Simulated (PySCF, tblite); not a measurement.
Isomers of C5H7BO2. Calculated harmonic vibrations of the isolated species, GFN2-xTB (tblite), most abundant isotopes, no scaling. This tight-binding method is rough: wavenumbers can miss measured ones by several per cent, in bad cases by 10 to 20. Modes of hydrogen on boron can be 10 to 20 % off. One conformer each.

Electronic energies: PBE0-D3(BJ)/def2-SVP at its own geometries (PySCF, gas phase).

```json
{"SMILES": "OB(O)C1=CC=CC1", "electronic energy, lowest = 0 (kcal/mol)": "0.0"}
{"SMILES": "C#C/C(C)=C/B(O)O", "electronic energy, lowest = 0 (kcal/mol)": "40.7"}
{"SMILES": "CC#CB1OCCO1", "electronic energy, lowest = 0 (kcal/mol)": "35.0"}
{"SMILES": "CC1=CC/1=C/B(O)O", "electronic energy, lowest = 0 (kcal/mol)": "43.4"}
{"SMILES": "C=CC1=[O+][BH2-]OC=C1", "electronic energy, lowest = 0 (kcal/mol)": "54.4"}
{"SMILES": "C#CB(O)OC1CC1", "electronic energy, lowest = 0 (kcal/mol)": "54.9"}
```

Task: How do GFN2-xTB zero-point energies change the relative energies?

Result: 
```json
{"SMILES": "OB(O)C1=CC=CC1", "ZPE (kcal/mol)": "71.2", "of it from modes above 1550 cm⁻¹": "34.6", "electronic (kcal/mol)": "0.0", "with ZPE, lowest = 0 (kcal/mol)": "0.0", "lowest mode (cm⁻¹)": "43", "rings": "1"}
{"SMILES": "CC#CB1OCCO1", "ZPE (kcal/mol)": "71.3", "of it from modes above 1550 cm⁻¹": "33.0", "electronic (kcal/mol)": "35.0", "with ZPE, lowest = 0 (kcal/mol)": "35.1", "lowest mode (cm⁻¹)": "7i", "rings": "1"}
{"SMILES": "C#C/C(C)=C/B(O)O", "ZPE (kcal/mol)": "69.3", "of it from modes above 1550 cm⁻¹": "38.1", "electronic (kcal/mol)": "40.7", "with ZPE, lowest = 0 (kcal/mol)": "38.8", "lowest mode (cm⁻¹)": "41", "rings": "0"}
{"SMILES": "CC1=CC/1=C/B(O)O", "ZPE (kcal/mol)": "69.3", "of it from modes above 1550 cm⁻¹": "37.4", "electronic (kcal/mol)": "43.4", "with ZPE, lowest = 0 (kcal/mol)": "41.5", "lowest mode (cm⁻¹)": "37", "rings": "1"}
{"SMILES": "C=CC1=[O+][BH2-]OC=C1", "ZPE (kcal/mol)": "68.7", "of it from modes above 1550 cm⁻¹": "33.8", "electronic (kcal/mol)": "54.4", "with ZPE, lowest = 0 (kcal/mol)": "51.9", "lowest mode (cm⁻¹)": "45", "rings": "1"}
{"SMILES": "C#CB(O)OC1CC1", "ZPE (kcal/mol)": "70.2", "of it from modes above 1550 cm⁻¹": "35.2", "electronic (kcal/mol)": "54.9", "with ZPE, lowest = 0 (kcal/mol)": "53.9", "lowest mode (cm⁻¹)": "26", "rings": "1"}
```

The zero-point energies span 2.6 kcal/mol, from `C=CC1=[O+][BH2-]OC=C1` to `CC#CB1OCCO1`. Slightly imaginary modes are left out of the zero-point energy: `CC#CB1OCCO1` 7.4i cm⁻¹. The order is unchanged.

Task: And how do the electronic energies of GFN2-xTB itself compare?

Result: `OB(O)C1=CC=CC1` 0.0; `CC#CB1OCCO1` 15.5; `C#C/C(C)=C/B(O)O` 35.6; `CC1=CC/1=C/B(O)O` 49.5; `C=CC1=[O+][BH2-]OC=C1` 26.7; `C#CB(O)OC1CC1` 40.2 kcal/mol, lowest = 0. Against the energies above, taken from the same isomer `OB(O)C1=CC=CC1`, the largest difference is 27.7 kcal/mol. The two levels were optimised apart and needn't hold the same conformer.

Task: What do entropy and thermal enthalpy add at 298.15 K and 1 bar (rigid rotor, harmonic oscillator, one conformer each)?

Result: 
| SMILES | point group | symmetry number | S (cal/(mol K)) | H − H(0) (kcal/mol) | ZPE + H − H(0) − TS (kcal/mol) |
| --- | --- | --- | --- | --- | --- |
| OB(O)C1=CC=CC1 | Cs | 1 | 87.2 | 5.48 | 50.7 |
| C#C/C(C)=C/B(O)O | Cs | 1 | 95.3 | 6.58 | 47.5 |
| C=CC1=[O+][BH2-]OC=C1 | Cs | 1 | 88.3 | 5.61 | 48.0 |
| C#CB(O)OC1CC1 | C1 | 1 | 93.2 | 6.09 | 48.5 |

Not tabulated: `CC#CB1OCCO1` (lowest mode only 7i cm⁻¹); `CC1=CC/1=C/B(O)O` (point group not settled).

Wall times with 15 atoms in the input: PBE0-D3(BJ)/def2-SVP geometry optimisation in PySCF (6 runs), 48 s to 2 min each. They ran on one thread of various Arm Neoverse and Intel Xeon processors. The hosts were shared, so the times are rough.
